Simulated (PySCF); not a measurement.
Several orderings of computed values.

Each SMILES stands for a single optimised conformer of the isolated species, non-relativistic unless stated; the electronic structure was computed with PySCF and density fitting.

The conformers computed, where there is a choice (atom-mapped SMILES and torsion angles):
- `[CH3:1][O:2][C:3](=[S:4])[CH2:5][CH:6]1[CH2:7][CH2:8]1`: C1–O2–C3–S4 1°, O2–C3–C5–C6 80°, C3–C5–C6–C7 148°
- `[O:1]=[C:2]1[O:3][CH2:4][CH:5]=[C:6]1[SiH:7]([F:8])[F:9]`: C5–C6–Si7–F8 -75°
- `[CH3:1][O+:2]([CH3:3])[CH2:4][CH2:5][F:6]`: C1–O2–C4–C5 73°, O2–C4–C5–F6 -80°
- `[CH:1]#[C:2][C@@H:3]1[CH2:4][CH2:5][Si@H:6]1[CH:7]=[CH2:8]`: C5–Si6–C7–C8 -138°
- `[cH:1]1[cH:2][c+:3]1[CH2:4][CH:5]1[CH2:6][CH2:7][CH2:8]1`: C2–C3–C4–C5 -77°, C3–C4–C5–C6 -76°
- `[CH3:1][S:2]/[C:3]([CH3:4])=[CH:5]/[C:6]([CH3:7])=[O:8]`: C1–S2–C3–C4 -179°, C3–C5–C6–C7 -179°

Task: Rank by lowest triplet excitation (Tamm–Dancoff), lowest first (TDA PBE0/def2-SVPD at GFN2-xTB geometries).
A. `COC(=S)CC1CC1`
B. `[SiH](F)(C1C(OCC=1)=O)F`
C. `F[C@@H]1C[C@H](F)[Si@@H]1Cl`
D. `C#C[C@@H]1CC[Si@H]1C=C`
E. `C#C/C=C/C#N`
F. `C[O+](C)CCF`

Result: E (2.85 eV), A (3.04 eV), B (3.93 eV), D (4.17 eV), C (5.38 eV), F (8.46 eV).

Task: By how much do the two ends of that ranking differ?

Result: By 5.61 eV, between `C[O+](C)CCF` and `C#C/C=C/C#N`.

Task: Rank by HOMO–LUMO gap, highest first (PBE0/def2-SVPD at GFN2-xTB geometries).
A. `c1c[c+]1CC1CCC1`
B. `ClC1=C[SiH2]C=C1`
C. `F[C@@H]1C[C@H](F)[Si@@H]1Cl`
D. `C#C/C=C/C#N`
E. `O=C1OCC=C1[SiH](F)F`

Result: C (7.34 eV), E (6.31 eV), A (5.73 eV), D (5.35 eV), B (5.14 eV).

Task: By how much do the two ends of that ranking differ?

Result: By 2.20 eV, between `F[C@@H]1C[C@H](F)[Si@@H]1Cl` and `ClC1=C[SiH2]C=C1`.

Task: Rank by dipole moment, lowest first (PBE0/def2-SVPD at GFN2-xTB geometries).
A. `C=CC#CC#N`
B. `FC1=CN=C([SiH3])C=C1`
C. `CS/C(C)=C/C(C)=O`
D. `F[C@@H]1C[C@H](F)[Si@@H]1Cl`

Result: B (1.75 D), D (2.79 D), C (3.76 D), A (5.17 D).

Task: By how much do the two ends of that ranking differ?

Result: By 3.42 D, between `C=CC#CC#N` and `Fc1ccc([SiH3])nc1`.

Task: Rank by lowest singlet excitation, lowest first (TDDFT PBE0/def2-SVPD at GFN2-xTB geometries).
A. `F[C@@H]1C[C@H](F)[Si@@H]1Cl`
B. `C#C[C@@H]1CC[Si@H]1C=C`
C. `ClC1=C[SiH2]C=C1`
D. `C=CC#CC#N`
E. `C1=C[C+]1CC1CCC1`

Result: C (4.30 eV), D (4.56 eV), E (4.86 eV), B (5.23 eV), A (5.88 eV).

Task: Give the two extremes of that set as wavelengths.

Result: `ClC1=C[SiH2]C=C1`: 288 nm; `F[C@@H]1C[C@H](F)[Si@@H]1Cl`: 211 nm.

Task: Rank by HOMO energy, highest first (PBE0/def2-SVPD at GFN2-xTB geometries).
A. `O=C1OCC=C1[SiH](F)F`
B. `Fc1ccc([SiH3])nc1`
C. `CS/C(C)=C/C(C)=O`
D. `C[O+](C)CCF`
E. `F[C@@H]1C[C@H](F)[Si@@H]1Cl`
F. `COC(=S)CC1CC1`
G. `C#C/C=C/C#N`
H. `c1c[c+]1CC1CCC1`

Result: F (-6.45 eV), C (-6.63 eV), B (-7.53 eV), G (-7.83 eV), E (-8.04 eV), A (-8.49 eV), H (-12.46 eV), D (-14.49 eV).

Task: Rank by electronic spatial extent ⟨r²⟩ about the centre of nuclear charge, highest first (PBE0/def2-SVPD at GFN2-xTB geometries).
A. `C[O+](C)CCF`
B. `C=C[Si@@H]1CC[C@H]1C#C`
C. `[C@H]1(C[C@@H]([Si@@H]1Cl)F)F`
D. `O=C1OCC=C1[SiH](F)F`
E. `Fc1ccc([SiH3])nc1`
F. `COC(=S)CC1CC1`
G. `C#C/C=C/C#N`
H. `c1c[c+]1CC1CCC1`

Result: D (1416 bohr²), B (1384 bohr²), F (1367 bohr²), E (1307 bohr²), H (1113 bohr²), C (1075 bohr²), G (738 bohr²), A (671 bohr²).

Task: By how much do the two ends of that ranking differ?

Result: By 745 bohr², between `O=C1OCC=C1[SiH](F)F` and `C[O+](C)CCF`.

Cost: 11 timed runs behind this (TDDFT PBE0/def2-SVPD; inputs of 9 to 19 atoms) took 11 to 88 s of wall time each (median 46 s), on one thread of various AMD EPYC and Arm Neoverse processors (where recorded). Some hosts were shared, so the times are rough.
